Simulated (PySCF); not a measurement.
Isomers C₅H₇N₃:

A. `Cc1cc(C)nnn1`
B. `c1(C)c(C=C)n[nH]n1`
C. `C=Cn1ncc(C)n1`
D. `InChI=1S/C5H7N3/c1-3-5-4-6-8(2)7-5/h3-4H,1H2,2H3`
E. SMILES c1n[nH]nc1C1CC1

Spectrum 1. ¹³C{¹H} NMR (computed): δ 150.2 (C), 139.8 (CH), 132.5 (CH), 123.1 (CH2), 41.9 (CH3).

Spectrum 2. ¹³C{¹H} NMR (computed): δ 156.6 (C), 137.4 (CH), 13.8 (CH2), 10.0 (CH).

Spectrum 3. ¹³C{¹H} NMR (computed): δ 148.5 (C), 146.7 (C), 130.9 (CH), 123.8 (CH2), 11.9 (CH3).

Spectrum 4. ¹³C{¹H} NMR (computed): δ 150.7 (C), 139.5 (CH), 139.3 (CH), 107.9 (CH2), 13.2 (CH3).

Spectrum 5. ¹³C{¹H} NMR (computed): δ 161.1 (C), 122.4 (CH), 24.3 (CH3).

How the numbers were obtained: J couplings at B3LYP/pcJ-1 (spin–dipole term left out of most H,H and C,H couplings), GIAO PBE0/pcSseg-1 shieldings, GFN2-xTB structure, in PySCF 2.14 (single conformer, fast rotation and ring inversion assumed for equivalent nuclei, in vacuum, non-relativistic).

Shifts are taken against calculated references (same method and geometry level): ¹³C (σ = 186.93 ppm) vs TMS. Shifts are as computed. Against solution values, carbons near 30 ppm lie about +3 ppm off and those near 130 ppm about +5 ppm. Of 1211 compounds with measured shifts, 218 miss one by over three times the rms of a fit or turn the order of signals round; such compounds aren't used in these exercises.

Problem. Match each spectrum to its structure.

Solution. 1–D, 2–E, 3–B, 4–C, 5–A.

- Spectrum 1 (D): 5 ¹³C signals; δC 132.5 is an alkene CH; δC 123.1 is a terminal =CH2 carbon.
- Spectrum 2 (E): 4 ¹³C signals; δC 13.8 is a three-membered-ring carbon; δC 10.0 is a three-membered-ring carbon.
- Spectrum 3 (B): 5 ¹³C signals; δC 130.9 is an alkene CH; δC 123.8 is a terminal =CH2 carbon.
- Spectrum 4 (C): 5 ¹³C signals; δC 139.5 is an alkene CH; δC 107.9 is a terminal =CH2 carbon.
- Spectrum 5 (A): 3 ¹³C signals; δC 24.3 is a methyl carbon on an aromatic ring; δC 161.1 is a substituted aromatic carbon next to a ring nitrogen.

Wall time of the runs with 15 atoms in the input: PBE0/pcSseg-1 NMR shielding (5 runs), 26 to 55 s each; B3LYP/pcJ-1 indirect spin-spin coupling (4 runs), 71 s to 3.2 min each. They ran on one thread of various Arm Neoverse and Intel Xeon processors (where recorded). The times give a sense of scale, and aren't a controlled comparison. Some hosts were shared with other jobs.
